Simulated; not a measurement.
Results of a calculation; reference values are marked as such.
Species: Bk6+. Configuration: [Rn] 5f5. Code: a radial shooting solver on a logarithmic mesh with Libxc functionals. Model: scalar-relativistic Kohn-Sham, r2SCAN, spin-polarised, spherical densities, finite nucleus; open shells are filled with parallel spins first (spin-orbit coupling, left out, can overturn this in heavy ions); meta-GGA in the generalised Kohn-Sham scheme; Fermi nuclear charge, rms radius 5.82 fm (estimated from 0.836 A^(1/3) + 0.57 fm).

Unscreened Slater integrals over Kohn-Sham orbitals (hartree). They are taken over the spin-up orbitals. Empty in this configuration: 6d.

\begin{tabular}{lr}
integral & value \\ \hline
F0(5f,5f) & 0.87435 \\
F2(5f,5f) & 0.44599 \\
F4(5f,5f) & 0.29529 \\
F6(5f,5f) & 0.21831 \\
F0(5f,6p) & 0.68790 \\
F2(5f,6p) & 0.30514 \\
G2(5f,6p) & 0.17910 \\
G4(5f,6p) & 0.13812 \\
F0(5f,6s) & 0.77197 \\
G3(5f,6s) & 0.22988 \\
F0(5f,5d) & 0.98392 \\
F2(5f,5d) & 0.48662 \\
F4(5f,5d) & 0.31959 \\
G1(5f,5d) & 0.59085 \\
G3(5f,5d) & 0.36821 \\
G5(5f,5d) & 0.26404 \\
F0(5f,6d) & 0.57093 \\
F2(5f,6d) & 0.20815 \\
F4(5f,6d) & 0.11409 \\
G1(5f,6d) & 0.094169 \\
G3(5f,6d) & 0.081117 \\
G5(5f,6d) & 0.064594 \\
F0(6p,6p) & 0.60597 \\
F2(6p,6p) & 0.33463 \\
F0(6p,6s) & 0.65090 \\
G1(6p,6s) & 0.41157 \\
F0(6p,5d) & 0.72967 \\
F2(6p,5d) & 0.25705 \\
G1(6p,5d) & 0.074598 \\
G3(6p,5d) & 0.073033 \\
F0(6p,6d) & 0.52637 \\
F2(6p,6d) & 0.27148 \\
G1(6p,6d) & 0.30904 \\
G3(6p,6d) & 0.19796 \\
F0(6s,6s) & 0.71426 \\
F0(6s,5d) & 0.83455 \\
G2(6s,5d) & 0.14413 \\
F0(6s,6d) & 0.55073 \\
G2(6s,6d) & 0.17024 \\
F0(5d,5d) & 1.1518 \\
F2(5d,5d) & 0.61143 \\
F4(5d,5d) & 0.41802 \\
F0(5d,6d) & 0.59494 \\
F2(5d,6d) & 0.16351 \\
F4(5d,6d) & 0.076687 \\
G0(5d,6d) & 0.031737 \\
G2(5d,6d) & 0.042162 \\
G4(5d,6d) & 0.036714 \\
F0(6d,6d) & 0.47680 \\
F2(6d,6d) & 0.26115 \\
F4(6d,6d) & 0.17928 \\
\end{tabular}

Derived for the open shells (J is the average intra-shell exchange parameter used in DFT+U). 5f: F4/F2 = 0.662, F6/F2 = 0.489, J = (286 F2 + 195 F4 + 250 F6)/6435 = 0.03725 hartree.

Timing: the run behind this took 0.27 s (wall time) on one thread (processor not recorded).
